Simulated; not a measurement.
Stepwise reaction of `C=C[Si](F)(Cl)Cl` with hydrogen fluoride, as a gas-phase model of exchange steps in deposition or etching. ΔE in kJ/mol; ΔG adds harmonic PBE0-D4 terms to CCSD(T)/CBS, at 1 bar.

Gas-phase electronic energies from the program, PBE0-D4/def2-TZVP geometries. CCSD(T)/CBS is the MP2 limit (def2-TZVPP, def2-QZVPP) plus CCSD(T) − MP2 in def2-TZVPP, frozen cores. This one scheme is used for every species. Functionals use def2-TZVPP. B3LYP here is the variant with VWN-RPA as its local correlation; programs differ in this. One conformer a species, not always the lowest.

| step | reaction | PBE-D4 | B3LYP-D4 | ωB97M-V | CCSD(T)/CBS | ΔG(500 K) |
| --- | --- | --- | --- | --- | --- | --- |
| 1 | `C=C[Si](F)(Cl)Cl` + H–F → `C=C[Si](F)(F)Cl` + HCl | -41.9 | -52.0 | -51.1 | -48.7 | -53.7 |
| 2 | `C=C[Si](F)(F)Cl` + H–F → `C=C[Si](F)(F)F` + HCl | -43.8 | -54.0 | -53.0 | -52.1 | -56.9 |

Q: By hand: ΔE of the 2 steps together at CCSD(T)/CBS.

A: (-48.7) + (-52.1) = -100.8 kJ/mol, or -50.4 kJ/mol a step.

In ΔE the steps differ by no more than 3.4 kJ/mol. All are downhill at CCSD(T)/CBS. ΔG lies between -56.9 and -53.7 kJ/mol a step. PBE-D4 differs from CCSD(T)/CBS by 6.8 to 8.3 kJ/mol a step. Isolated molecules leave out the surface, adducts and barriers. Largest T1 diagnostic: 0.012.

Wall times of runs on species here (2 to 9 atoms): CCSD(T)/def2-QZVPP single point (2 runs), 0.75 to 0.95 s each on 2 threads; PBE0-D4/def2-TZVP vibrational analysis (5 runs), 1.2 s to 2.5 min each on 2 to 4 threads. They ran on Intel Xeon 6975P-C or Intel Xeon Platinum 8259CL (where recorded). Some hosts were shared with other jobs. The program was a development build.
